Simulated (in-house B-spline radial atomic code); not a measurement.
Binding energies in neutral copernicium

NIST's tabulated ground configuration is [Rn] 5f14 6d10 7s2; each binding energy is the energy of the ion with one electron taken from that subshell, relaxed, less that of the parent. Computed with an all-electron radial atomic-structure program (B-spline basis): Dirac-Kohn-Sham B3LYP, spherical fractional occupations, Fermi nucleus of rms radius 6.07159 fm. Energies include first-order Breit, QED and recoil terms. Caution: exact exchange at fractional occupations of open shells leaves self-interaction of up to several eV.

| subshell | X-ray name | binding energy (eV) | -ε (eV) | relaxation (eV) |
| --- | --- | --- | --- | --- |
| 3s | M1 | 10449.8 | 10448.5 | -53.5 |
| 3p1/2 | M2 | 9967.8 | 9962.3 | -60.2 |
| 3p3/2 | M3 | 7364.1 | 7338.9 | -49.3 |
| 3d3/2 | M4 | 6612.7 | 6569.4 | -61.2 |
| 3d5/2 | M5 | 6167.7 | 6121.4 | -58.6 |
| 4s | N1 | 2994.9 | 2987.6 | -21.4 |
| 4p1/2 | N2 | 2755.8 | 2748.1 | -21.9 |
| 4p3/2 | N3 | 2014.5 | 2000.0 | -19.9 |
| 4d3/2 | N4 | 1642.6 | 1625.3 | -20.7 |
| 4d5/2 | N5 | 1522.9 | 1504.3 | -20.4 |
| 4f5/2 | N6 | 1035.2 | 1012.7 | -22.7 |
| 4f7/2 | N7 | 1000.3 | 977.2 | -22.6 |
| 5s | O1 | 780.4 | 774.0 | -10.3 |
| 5p1/2 | O2 | 672.8 | 666.4 | -10.1 |
| 5p3/2 | O3 | 461.4 | 452.7 | -9.8 |
| 5d3/2 | O4 | 303.9 | 295.1 | -9.4 |
| 5d5/2 | O5 | 273.9 | 264.7 | -9.4 |
| 6s | P1 | 144 | 138.8 | -6.1 |
| 6p1/2 | P2 | 104.9 | 99.8 | -5.8 |
| 5f5/2 | - | 87.06 | 78.42 | -8.36 |
| 5f7/2 | - | 80.81 | 72.04 | -8.37 |
| 6p3/2 | P3 | 60.92 | 55.37 | -5.69 |
| 6d3/2 | - | 16.3 | 11.39 | -4.90 |
| 7s | - | 13.79 | 10.17 | -3.72 |
| 6d5/2 | - | 13.06 | 8.19 | -4.83 |

Relaxation = -ε minus the binding energy without Breit, QED and recoil terms. With a density functional, K lines can miss by some tenths of a per cent, more in light atoms. For a density functional the relaxation so defined is negative, because -ε of a Kohn-Sham level is smaller than the binding energy.

Emission lines follow as differences of binding energies, with λ = 12398.42 eV·Å / E:

```
 line          holes  energy (eV)  wavelength (Å)
M5-N7  3d5/2 → 4f7/2       5167.4          2.3994
M4-N6  3d3/2 → 4f5/2       5577.5          2.2229
```

(1) What does it cost to remove two 6p3/2 electrons?

(2) What does it cost to remove two 7s electrons?

(3) What does it cost to remove both a 3s and a 3p1/2 electron?

Answers

(1) 134.11 eV, which is 12.27 eV more than the two single binding energies together.

(2) 35.385 eV, which is 7.799 eV more than the two single binding energies together.

(3) 20551 eV, which is 133.5 eV more than the two single binding energies together.

Run times: 36 timed runs behind this needed 2.2 to 3.3 s of wall time each (median 2.6 s), on one thread (processor not recorded).
